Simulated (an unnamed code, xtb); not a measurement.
PBE against CCSD(T) for GeH4, multiplicity 1. Each level is taken at its own relaxed geometries (xtb for GFN1-xTB; the unnamed code for the rest; where no basis is named, def2-TZVP; correlated levels with the program's default frozen cores; DFT functionals carry a dispersion term only where D3 is named; B3LYP without a tag has the VWN-RPA local term).

The structure compared is the lowest at CCSD(T) among those that both levels reach and that pass the checks made (modes over 15 cm⁻¹, clear bonding, no singlet with degenerate open orbitals and, where defined, T1 under 0.022 for singlets or 0.03 for open shells and <S²> within 0.1 of the pure value). Its geometry at CCSD(T):

```xyz
5

Ge     0.0000     0.0000     0.0000
H     -0.6365    -0.7364    -1.1838
H      0.4685    -1.0200     1.0436
H     -1.0325     0.9402     0.6316
H      1.2006     0.8162    -0.4914
```
Charge 0, spin multiplicity 1.

```tsv
quantity	GFN1-xTB	BLYP/6-31G*	B3LYP/6-31G*	HF	PBE	MP2	CCSD(T)
mean Ge–H bond (Å)	1.493	1.552	1.542	1.534	…	1.525	1.533
highest mode (cm⁻¹)	2192	2074	2138	2258	…	2244	2198
harmonic zero-point energy (kcal/mol)	18.14	17.75	18.33	19.52	…	19.21	18.78
```

Estimate the withheld PBE values from the levels shown.


- mean Ge–H bond (Å), PBE: 1.544
- highest mode (cm⁻¹), PBE: 2112
- harmonic zero-point energy (kcal/mol), PBE: 17.98

PBE − CCSD(T): mean Ge–H bond (Å) +0.011; highest mode (cm⁻¹) -86; harmonic zero-point energy (kcal/mol) -0.79.

The ab initio and DFT runs are restricted. Only some starts were tried; other isomers or loose complexes may lie lower. Modes are matched by rank, not by symmetry. 

CCSD(T) is a level with limits of its own, so these are differences from it and not errors. Atoms up to krypton are treated without relativity. Differences are taken before rounding.
Bonds are judged by distance (1.2 times the sum of covalent radii, 1.32 for bridging hydrogen, 1.5 where pieces are held stiffly; atoms across a flat four-ring of two O, N, S or halogen bridges, and doubly bridged s-block atoms, are not joined).
